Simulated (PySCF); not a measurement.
Match the calculated data to a structure.

All candidates are C2H12Si4.

| technique | computed result |
| --- | --- |
| Dipole | 0.55 D [wB97X-D/def2-SVPD] |
| NMR, other nuclei | isotropic shieldings of nuclei other than C and H, by class: 394 (2 Si), 462 (1 Si), 465 (1 Si) ppm [GIAO PBE0/pcSseg-1] |
| 13C NMR | chemical shifts (computed TMS as zero) by class: 21.8 (1 C), 11.2 (1 C) ppm [GIAO PBE0/pcSseg-1] |
| Rotational structure | rotational constants A, B, C: 2.640, 0.846, 0.703 GHz [GFN2-xTB] |
| UV, first state | lowest singlet excitation: 5.46 eV (227 nm, f = 0.007) [TDDFT wB97X-D/def2-SVPD] |
| 1H NMR | chemical shifts (computed TMS as zero) by class: 4.67 (2 H), 4.43 (2 H), 4.31 (1 H), 3.63 (3 H), 1.68 (1 H), 1.40 (3 H) ppm [GIAO PBE0/pcSseg-1] |
| Polarisability | 140.7 au [wB97X-D/def2-SVPD] |
| UV, strongest line | among the 8 lowest singlet transitions: S8 at 6.67 eV (186 nm, f = 0.182) [TDDFT wB97X-D/def2-SVPD] |

Electronic properties: PySCF, gas phase, density fitting. Levels stand in brackets. Geometry: GFN2-xTB; no solvent, vibrations or thermal averaging. NMR classes are plain means over equivalent atoms (diastereotopic ones count apart unless rotation or inversion swaps them), as if these changed places fast.

Problem. Which candidate is it?
A. `C1[SiH2]C[SiH2][SiH2][SiH2]1`
B. `C[C@H]1[SiH2][Si@H]([SiH3])[SiH2]1`
C. `C[Si]1(C)[SiH2][SiH2][SiH2]1`

Solution. B. It is `C[C@H]1[SiH2][Si@H]([SiH3])[SiH2]1`. Numbering: `[CH3:1][C@H:2]1[SiH2:3][Si@H:4]([SiH3:5])[SiH2:6]1`. Its formula, C2H12Si4, gives 1 degree of unsaturation: 1 ring and 0 π bonds in the structure found. 2 carbons fall into 2 classes; from least to most shielded: methyl carbon [C1] (21.8 ppm), ring sp3 carbon bound to silicon [C2] (11.2 ppm). Hydrogen classes from least to most shielded: 2 H on 2 SiH2 silicons, Si3/Si6 (4.67 ppm), 2 H on 2 SiH2 silicons, Si3/Si6 (4.43 ppm), 1 H on an SiH silicon, Si4 (4.31 ppm), 3 H on an SiH3 silicon, Si5 (3.63 ppm), 1 H on an sp3 carbon bound to silicon, C2 (1.68 ppm), 3 H on a methyl carbon, C1 (1.40 ppm). The other shieldings belong to: 394 ppm, SiH2 silicon [Si3/Si6]; 462 ppm, SiH3 silicon [Si5]; 465 ppm, SiH silicon [Si4]. The optimised geometry has point group Cs and is an asymmetric top.

The others, at the same levels:
- `C1[SiH2]C[SiH2][SiH2][SiH2]1` fails: it has 1 carbon class against 2; its computed 13C shifts are -10.7 (2 C) ppm, 1H shifts are 4.46 (2 H), 4.34 (4 H), 3.32 (2 H), -0.13 (4 H) ppm and lowest singlet excitation is 6.46 eV (192 nm, f = 0.017) (against 5.46 eV).
- `C[Si]1(C)[SiH2][SiH2][SiH2]1` fails: it has 1 carbon class against 2; its computed 13C shifts are 0.8 (2 C) ppm, 1H shifts are 4.03 (4 H), 3.97 (2 H), 0.44 (6 H) ppm and lowest singlet excitation is 4.59 eV (270 nm, f = 0.000) (against 5.46 eV).

Wall time of the runs with 18 atoms in the input: PBE0/pcSseg-1 NMR shielding (3 runs), 49 to 72 s each; TDDFT wB97X-D/def2-SVPD (3 runs), 88 s to 1.8 min each. They ran on one thread of various Arm Neoverse and Intel Xeon processors. The times give a sense of scale, and aren't a controlled comparison. The hosts were shared, so the times are rough.
